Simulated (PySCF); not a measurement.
Identify the unknown among the candidates.

All candidates are C9H7NSi.

| technique | computed result |
| --- | --- |
| Polarisability | 138.4 au [CAM-B3LYP/def2-SVPD] |
| Rotational structure | rotational constants A, B, C: 2.588, 0.617, 0.501 GHz [PBE0-D3(BJ)/def2-SVP] |
| 13C NMR | chemical shifts (computed TMS as zero) by class: 163.3 (1 C), 148.7 (1 C), 132.9 (1 C), 131.4 (1 C), 129.8 (1 C), 129.1 (1 C), 125.9 (1 C), 116.4 (1 C), 108.4 (1 C) ppm [GIAO KT2/pcSseg-2] |
| Triplet | lowest triplet excitation (Tamm–Dancoff): 2.70 eV [TDA CAM-B3LYP/def2-SVPD] |
| Dipole | 5.68 D [CAM-B3LYP/def2-SVPD] |
| 1H NMR | chemical shifts (computed TMS as zero) by class: 7.86 (1 H), 7.61 (1 H), 7.38 (1 H), 7.35 (1 H), 7.31 (1 H), 5.04 (2 H) ppm [GIAO KT2/pcSseg-2] |
| UV, first state | lowest singlet excitation: 4.19 eV (296 nm, f = 0.265) [TDDFT CAM-B3LYP/def2-SVPD] |
| NMR, other nuclei | isotropic shieldings of nuclei other than C and H, by class: -48 (1 N), 389 (1 Si) ppm [GIAO KT2/pcSseg-2] |
| UV, strongest line | among the 10 lowest singlet transitions: S4 at 5.78 eV (214 nm, f = 0.531) [TDDFT CAM-B3LYP/def2-SVPD] |

Gas-phase values; electronic properties from PySCF, density fitting. Levels stand in brackets. Geometry: PBE0-D3(BJ)/def2-SVP; no solvent, vibrations or thermal averaging. NMR classes are plain means over equivalent atoms (diastereotopic ones count apart unless rotation or inversion swaps them), as if these changed places fast.

Task: Which candidate is it?
A. `N#Cc1cccc2c1[SiH2]C=C2`
B. `N#C[Si@H]1C=Cc2ccccc21`
C. `N#CC1=Cc2ccccc2[SiH2]1`
D. `N#Cc1ccc2c(c1)[SiH2]C=C2`
E. `N#Cc1ccc2c(c1)C=C[SiH2]2`

Result: C. It is `N#CC1=Cc2ccccc2[SiH2]1`. Numbering: `[N:1]#[C:2][C:3]1=[CH:4][c:5]2[cH:6][cH:7][cH:8][cH:9][c:10]2[SiH2:11]1`. Its formula, C9H7NSi, gives 8 degrees of unsaturation: 2 rings and 6 π bonds in the structure found (Kekulé form). 9 carbons fall into 9 classes; from least to most shielded: alkene CH carbon [C4] (163.3 ppm), substituted aromatic carbon [C5] (148.7 ppm), aromatic CH carbon [C9] (132.9 ppm), substituted aromatic carbon [C10] (131.4 ppm), aromatic CH carbon [C7] (129.8 ppm), aromatic CH carbon [C8] (129.1 ppm), aromatic CH carbon [C6] (125.9 ppm), nitrile carbon [C2] (116.4 ppm), fully substituted alkene carbon [C3] (108.4 ppm). Hydrogen classes from least to most shielded: 1 H on an alkene CH carbon, C4 (7.86 ppm), 1 H on an aromatic CH carbon, C9 (7.61 ppm), 1 H on an aromatic CH carbon, C7 (7.38 ppm), 1 H on an aromatic CH carbon, C6 (7.35 ppm), 1 H on an aromatic CH carbon, C8 (7.31 ppm), 2 H on an SiH2 silicon, Si11 (5.04 ppm). The other shieldings belong to: -48 ppm, nitrile nitrogen [N1]; 389 ppm, SiH2 silicon [Si11]. S1 is mainly HOMO→LUMO (weight 0.94); the largest Löwdin shares of the orbital it empties are 0.17 on the fully substituted alkene carbon, 0.14 on an aromatic CH carbon, 0.13 on a substituted aromatic carbon and 0.11 on the alkene CH carbon, of the orbital it fills 0.21 on the alkene CH carbon, 0.16 on the fully substituted alkene carbon, 0.09 on a substituted aromatic carbon and 0.08 on an aromatic CH carbon. The optimised geometry has point group Cs and is an asymmetric top.

The others, at the same levels:
- `N#C[Si@H]1C=Cc2ccccc21` fails: its computed 13C shifts are 158.1 (1 C), 150.3 (1 C), 132.9 (1 C), 130.6 (1 C), 128.1 (1 C), 127.9 (1 C), 124.3 (1 C), 120.5 (1 C), 113.6 (1 C) ppm, 1H shifts are 7.69 (1 H), 7.62 (1 H), 7.36 (1 H), 7.27 (1 H), 7.24 (1 H), 6.04 (1 H), 5.19 (1 H) ppm and lowest singlet excitation is 4.38 eV (283 nm, f = 0.083) (against 4.19 eV).
- `N#Cc1cccc2c1[SiH2]C=C2` fails: its computed 13C shifts are 153.3 (1 C), 150.9 (1 C), 138.9 (1 C), 129.8 (1 C), 129.2 (1 C), 128.2 (1 C), 125.2 (1 C), 118.3 (1 C), 117.7 (1 C) ppm, 1H shifts are 7.58 (1 H), 7.38 (1 H), 7.32 (1 H), 7.32 (1 H), 6.39 (1 H), 5.09 (2 H) ppm and lowest singlet excitation is 4.44 eV (279 nm, f = 0.027) (against 4.19 eV).
- `N#Cc1ccc2c(c1)[SiH2]C=C2` fails: its computed 13C shifts are 154.1 (1 C), 152.2 (1 C), 136.4 (1 C), 133.9 (1 C), 132.5 (1 C), 130.1 (1 C), 123.3 (1 C), 117.9 (1 C), 111.5 (1 C) ppm, 1H shifts are 7.83 (1 H), 7.62 (1 H), 7.53 (1 H), 7.27 (1 H), 6.49 (1 H), 4.97 (2 H) ppm and lowest singlet excitation is 4.39 eV (282 nm, f = 0.223) (against 4.19 eV).
- `N#Cc1ccc2c(c1)C=C[SiH2]2` fails: its computed 13C shifts are 154.1 (1 C), 150.8 (1 C), 136.5 (1 C), 132.4 (1 C), 130.2 (1 C), 127.2 (1 C), 127.1 (1 C), 117.6 (1 C), 114.5 (1 C) ppm, 1H shifts are 7.65 (1 H), 7.62 (1 H), 7.47 (1 H), 7.39 (1 H), 6.37 (1 H), 4.97 (2 H) ppm and lowest singlet excitation is 4.36 eV (284 nm, f = 0.042) (against 4.19 eV).

Wall-clock times with 18 atoms in the input: TDDFT CAM-B3LYP/def2-SVPD (5 runs), 86 s to 3.2 min each; PBE0-D3(BJ)/def2-SVP geometry optimisation, 2.8 min; KT2/pcSseg-2 NMR shielding (5 runs), 2.9 to 5.7 min each. They ran on one thread of Arm Neoverse N1 or Arm Neoverse V2. The times give a sense of scale, and aren't a controlled comparison. The hosts were shared with other jobs.
